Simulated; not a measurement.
Reactions of H$_{6}$OSSi$_{2}$ (`O[SiH2]S[SiH3]`).

Program: an electronic-structure code. Geometries: PBE0-D4/def2-TZVP. ΔE: electronic, gas phase. CBS: MP2 limit from def2 TZ/QZ plus the TZ coupled-cluster correction, frozen cores. This one scheme is used for every species. Double bonds are as drawn, so ΔE can hold a change between cis and trans. Functionals use def2-TZVPP. B3LYP here is the variant with VWN-RPA as its local correlation; programs differ in this. For Ge, Mg outer-core shells are correlated without core-valence functions, which leaves a few kJ/mol of doubt a bond. Scalar relativity is left out up to krypton. One conformer a species, not always the lowest.

| reaction | r2SCAN-D4 (eV) | B3LYP-D4 (eV) | B2PLYP (eV) |
| --- | --- | --- | --- |
| `O[SiH2]S[SiH3]` + `BOCCO` → `BO[SiH2]S[SiH3]` + `OCCO` | 0.06 | 0.06 | 0.09 |
| `O[SiH2]S[SiH3]` + `O=C/C=C\O` → `O/C=C/[SiH2]O` + `O=CS[SiH3]` | 1.11 | 1.05 | 1.03 |
| `O[SiH2]S[SiH3]` + `C=C[SiH3]` → `C=C([SiH3])[SiH2]O` + `[SiH3]S` | 0.72 | 0.68 | 0.69 |
| `O[SiH2]S[SiH3]` + `C=C[O][AlH2]` → `O[SiH2][O][AlH2]` + `C=CS[SiH3]` | -0.74 | -0.78 | -0.84 |
| `O[SiH2]S[SiH3]` + `[NH2][ZnH]` → `O[SiH2][NH][ZnH]` + `[SiH3]S` | -0.12 | -0.12 | -0.16 |
| `O[SiH2]S[SiH3]` + `CC1(Cl)C=C1` → `[SiH3]C1(Cl)C=C1` + `CS[SiH2]O` | 0.96 | 0.90 | 0.92 |
| `O[SiH2]S[SiH3]` + `FCC(F)Cl` → `O[SiH2]C(F)Cl` + `FCS[SiH3]` | 1.20 | 1.13 | 1.17 |
| `O[SiH2]S[SiH3]` + `C[SiH2]S[SiH2]Cl` → `C[SiH2]S[SiH3]` + `O[SiH2]S[SiH2]Cl` | -0.04 | -0.06 | -0.04 |
| `O[SiH2]S[SiH3]` + `C[NH][GeH3]` → `CN[SiH2]O` + `[SiH3][S][GeH3]` | -0.45 | -0.48 | -0.48 |
| `O[SiH2]S[SiH3]` + `[NH2][Mg][OH]` → `[NH2][Mg][O][SiH3]` + `O[SiH2]S` | -0.61 | -0.64 | -0.70 |

Task: Give the CCSD(T)/CBS values in the same order. (Best estimate.)

Result: Computed: 0.06, 1.01, 0.70, -0.84, -0.15, 0.95, 1.20, -0.03, -0.46, -0.65 eV.

Largest T1 diagnostic: 0.018, for `O=C/C=C\O`.

Wall-clock times of runs on species here (5 to 13 atoms): PBE0-D4/def2-TZVPP single point (30 runs), 0.6 to 6.5 s each on 2 to 4 threads; r2SCAN-D4/def2-TZVPP single point (30 runs), 1 to 9 s each on 2 to 4 threads; PBE0-D4/def2-TZVP relaxation (30 runs), 4.9 s to 2.4 min each on 2 to 4 threads, plus one NVIDIA H100 GPU for one of the runs; PBE0-D4/def2-TZVP vibrational analysis (19 runs), 16 s to 3.6 min each on 2 to 4 threads. They ran on various AMD EPYC, Arm Neoverse and Intel Xeon processors (where recorded). Some hosts and some GPUs were shared, so the times are rough. The program was a development build.
